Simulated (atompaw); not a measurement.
## Pseudopotential generation for Te (Z = 52): PAW (atompaw), PBE, scalar-relativistic.

atompaw 4.2.0.5 was run on this input:

```
Te 52
GGA-PBE scalarrelativistic loggrid 1500 logderivrange -6 5 276
5 5 4 0 0 0
5 1 3
0 0 0
c
c
c
c
v
c
c
c
v
c
v
2
1.65 1.25 1.35 1.00
y
2.45
n
y
-0.5
n
y
-0.15
n
custom rrkj gramschmidtortho sinc
bessel
1.65
1.65
1.65
1.65
1.00
1.65
PWSCFOUT
UPFDX 0.0125d0 UPFXMIN -7.d0 UPFZMESH 52.d0
END
```

Command:

```bash
atompaw < Te.input > Te.log
```

The program printed (summary file):

```
[... start of the log left out ...]
   Valence                  :     -511.25433106663621

 PAW parameters:
       lmax =            2
         rc =    1.6638130102330786
        irc =         1056
   rc_shape =    1.2585466855543463
    rc_vloc =    1.3613416489803940
    rc_core =    1.0031421081330201
   Vloc: truncated form - Vps(r)=A.sin(qr)/r for r<rc
   Projector type: RRKJ pseudization + Gram-Schmidt ortho.
   Sinc^2 compensation charge shape zeroed at   1.2585E+00

 Number of basis functions     6
 No.   n  nodes  l      Energy         Cp coeff         Occ
  1    5    4    0   -0.1723044E+01  0.1000000E+01  0.2000000E+01
  2  999    5    0    0.2450000E+01  0.3437470E-01  0.0000000E+00
  3    5    3    1   -0.1005674E+01  0.1000000E+01  0.3000000E+01
  4  999    4    1   -0.5000000E+00  0.1057161E-02  0.0000000E+00
  5    4    1    2   -0.3724663E+01  0.1000000E+01  0.1000000E+02
  6  999    2    2   -0.1500000E+00  0.2088311E+00  0.0000000E+00

 Eigenvalues of overlap operator (in the basis of projectors):
    1       -7.38930524E-02
    2        6.84246675E-01
    3        3.35768573E+00
    4        4.38765798E+00
    5        4.64972513E+00
    6        1.94154673E+01

The overlap operator has at least one negative eigenvalue!
It might be not positive definite...
Program is stopping.
This probably means that your projectors are too similar
or that your PAW basis is incomplete.
Advice: try to change your input parameters (f.i. : reference energies).
```

The run stopped because the overlap operator built from these waves and projectors is not positive definite.

The run took about 1.1 s on one core of a shared server CPU.
